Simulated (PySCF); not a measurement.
The gradient vanishes at this geometry of Al2F4 (point group C2v).

```xyz
6

Al     0.2995     0.0000    -1.4483
Al     0.2995     0.0000     1.4482
F     -0.6665     0.0000    -2.8259
F     -0.6663     0.0000     2.8258
F      1.5096     0.0000     0.0000
F     -0.8746     0.0000     0.0000
```
Charge 0, spin multiplicity 1.

Q: A frequency calculation with PBE-D3(BJ)/def2-SVP, restricted, density fitting as run in PySCF follows. What does it show?

A: Saddle of order 3, 173i, 141i, 132i cm⁻¹. Vibrational wavenumbers (cm⁻¹): 173i, 141i, 132i, 44, 110, 218 (the lowest ones). The lowest imaginary mode moves mainly F5, Al1, Al2, F3, F4. Stepping along it and relaxing lowers the energy by 1.19 eV: the atoms rearrange to a network that is three-dimensional, 7 bonds (2 Al with 4 neighbours, 2 F with 1 neighbour, 2 F with 2 neighbours), and the point group is then C2v (minimum). Grid noise in these wavenumbers is a few cm⁻¹. Another start of this set ends 0.58 eV lower than the final point ([F][Al]([F])[Al]([F])[F]; D2d).
